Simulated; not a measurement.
Exchange energies: the exact (Fock) value of the Kohn-Sham orbitals and density-functional approximations, as 100 (|E| - |E exact|)/|E exact|, negative where the magnitude is too small. Species: Ba [Xe] 6s2; Sn3+ [Kr] 4d10 5s1; Hs+ [Rn] 5f14 6d5 7s2; Ra2+ [Rn]. Method: non-relativistic Kohn-Sham, PBE, spin-polarised, spherical densities, point nucleus; computed with a radial shooting solver on a logarithmic mesh with Libxc functionals. Every spin shell is full or empty, so the densities are truly spherical. Functionals are evaluated on that one density, not self-consistently.

functional             Ba      Sn3+       Hs+      Ra2+
exact (hartree)  -189.055  -158.041  -561.114  -401.108
LDA                 -4.65     -4.88     -3.32     -3.69
B88                 +0.02     +0.01     +0.04     +0.02
PBEsol              -2.18     -2.29     -1.60     -1.78
revPBE              -0.30     -0.30     -0.27     -0.31
RPBE                -0.25     -0.25     -0.25     -0.28
OPTX                +1.33     +1.23     +2.23     +1.95
B86b                -0.01     -0.02     -0.04     -0.05
G96                 +0.36     +0.33     +0.47     +0.43
EV93                -0.37     -0.29     -0.59     -0.59
APBE                +0.29     +0.29     +0.18     +0.18
TPSS                -0.33     -0.30     -0.50     -0.49
revTPSS             -0.94     -0.93     -0.89     -0.94
Tao-Mo              -0.83     -0.82     -0.83     -0.87
MVS                 +0.04     +0.07     +0.02     +0.03

Cost: 4 timed runs behind this needed 0.19 to 0.33 s of wall time each, on one thread (processor not recorded).
